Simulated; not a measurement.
Reaction (redistribution): `C[SiH2][BH][ZnH]` + `[CH3][SnH2][CH3]` → `C[SiH2][SnH2][CH3]` + `C[BH][ZnH]`

Gas-phase electronic energies from the program, PBE0-D4/def2-TZVP geometries. CCSD(T)/CBS adds triple-zeta CCSD(T) − MP2 to the extrapolated MP2 energy (def2 sets, frozen cores). Functionals use def2-TZVPP. B3LYP here is the variant with VWN-RPA as its local correlation; programs differ in this. def2 core potentials past Kr. For Sn outer-core shells are correlated without core-valence functions, which leaves a few kJ/mol of doubt a bond. Scalar relativity is left out up to krypton. One conformer a species, not always the lowest.

(1) Is it downhill or uphill in electronic energy at CCSD(T)/CBS, and by how much? (An estimate is asked.)

(2) What do these levels give: PBE-D4, PBE0-D4, B3LYP-D4, ωB97X-V, ωB97M-V, PBE, PBE0, HF/def2-TZVPP, MP2/def2-TZVPP, SCS-MP2/def2-TZVPP, HF/def2-QZVPP, CCSD/CBS(def2)? (An estimate is asked.)

Largest T1 diagnostic among the species: 0.014.

Results:

(1) The calculation gave: Downhill: ΔE = -0.55 eV.

(2) Computed: PBE-D4 -0.62, PBE0-D4 -0.62, B3LYP-D4 -0.61, ωB97X-V -0.57, ωB97M-V -0.60, PBE -0.62, PBE0 -0.62, HF/def2-TZVPP -0.55, MP2/def2-TZVPP -0.56, SCS-MP2/def2-TZVPP -0.54, HF/def2-QZVPP -0.55, CCSD/CBS(def2) -0.55 eV.

Wall times of runs on species here (8 to 14 atoms): PBE-D4/def2-TZVPP single point (4 runs), 1.1 to 3.2 s each on 2 to 4 threads, plus one NVIDIA H100 GPU for one of the runs; PBE0-D4/def2-TZVP vibrational analysis (2 runs), 62 s to 1.7 min each on 2 to 4 threads. They ran on various AMD EPYC, Arm Neoverse and Intel Xeon processors. The hosts and some GPUs were shared with other jobs. The program was a development build.
